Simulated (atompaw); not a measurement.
## Building the PAW (atompaw) potential for tungsten (W) (LDA (PW92), scalar-relativistic).

W, PAW, made with atompaw 4.2.0.5 (LDA (PW92), scalar-relativistic). Core [Kr] 4d10 4f14, reference 5s2 5p6 5d4 6s1.75 6p0 (charge +0.25). Waves: 5s (bound): rc 1.25 bohr; 6s (bound): rc 2.55 bohr; 5p (bound): rc 1.85 bohr; 6p (bound, empty): rc 0.60 bohr; 5d (bound): rc 2.55 bohr; 5d channel at 4.5 Ry: rc 2.55 bohr. Local part: vpsmatchnc scheme with l = 3 at 0 Ry, radius 2.00 bohr. Core correction: smooth core density matched at 2.50 bohr. Augmentation charge: besselshape compensation charge, radius 2.15 bohr; PAW radius 2.55 bohr; waves and projectors: custom rrkj vanderbiltortho.

Question: Is a potential produced?

Answer: No. atompaw 4.2.0.5 stopped with "atompaw: The overlap operator has at least one negative eigenvalue!": the overlap operator built from these waves and projectors is not positive definite.

Timing: the atompaw run behind this lasted 18 s of wall time on one thread (processor not recorded).
